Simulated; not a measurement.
S III, 14 electrons, occupied as [Ne] 3s1.5 3p2 3d0.5 (fractional occupations, a model configuration). Method: scalar-relativistic Kohn-Sham, BLYP, spin-polarised, spherical densities, point nucleus; open shells are filled with parallel spins first; computed with a radial shooting solver on a logarithmic mesh with Libxc functionals.

Local quantities along the radius. ELF = 1/(1 + alpha^2) is the electron localisation function; alpha = (tau - tau_W)/tau_unif compares the Pauli kinetic energy density with that of the uniform gas (summed over spins); -r V(r) is the screened charge that the Kohn-Sham potential of spin up presents (atomic units); s = |grad rho|/(2 (3 pi^2)^(1/3) rho^(4/3)) is the reduced gradient; 4 pi r^2 rho is in e/bohr. tau is taken from the large components.

r (bohr)    ELF    alpha  -r V(r)       s  4 pi r^2 rho
0.006042  1.000  0.01124    15.77  0.4213         1.047
0.007868  1.000  0.01208    15.68  0.4233         1.669
0.01024   1.000  0.01334    15.57  0.4291         2.612
0.01334   1.000  0.01522    15.43  0.4395         3.997
0.01737   1.000  0.01814    15.25  0.4552         5.937
0.02244   0.999  0.02266    15.02  0.4772         8.400
0.02922   0.999  0.03058    14.72  0.5092         11.44
0.03804   0.998  0.04523    14.35  0.5539         14.62
0.04954   0.994  0.07520    13.88  0.6161         17.23
0.06451   0.980   0.1442    13.32  0.7004         18.37
0.08399   0.906   0.3222    12.66  0.8023         17.42
0.1094    0.616   0.7900    11.89  0.8734         14.85
0.1413    0.282    1.597    11.03  0.7714         12.51
0.184     0.251    1.729    10.05  0.4543         12.34
0.2395    0.518   0.9651    9.040  0.2944         14.81
0.3119    0.783   0.5257    7.968  0.3667         17.37
0.4062    0.862   0.4001    6.892  0.5408         16.53
0.5289    0.818   0.4722    5.911  0.8057         11.68
0.6887    0.448    1.109    5.063   1.147         6.049
0.8896    0.117    2.747    4.351   1.009         3.099
1.158     0.372    1.300    3.916  0.4353         2.716
1.508     0.785   0.5235    3.494  0.6017         2.732
1.964     0.754   0.5710    3.083   1.045         1.881
2.557     0.442    1.124    2.753   1.802        0.8068
3.33      0.085    3.285    2.521   3.237        0.2184
4.336     0.008    11.46    2.351   6.138       0.03989
5.601     0.001    39.50    2.243   12.95      0.005368
7.294     0.000    187.2    2.169   36.56     0.0003777

On this mesh the ELF has minima near r = 0.16, 0.89 bohr, which separate the shells, and maxima near 0.41 (0.86), 1.7 (0.80).

Timing: the calculation behind this took 0.15 s of wall time on one thread (processor not recorded).
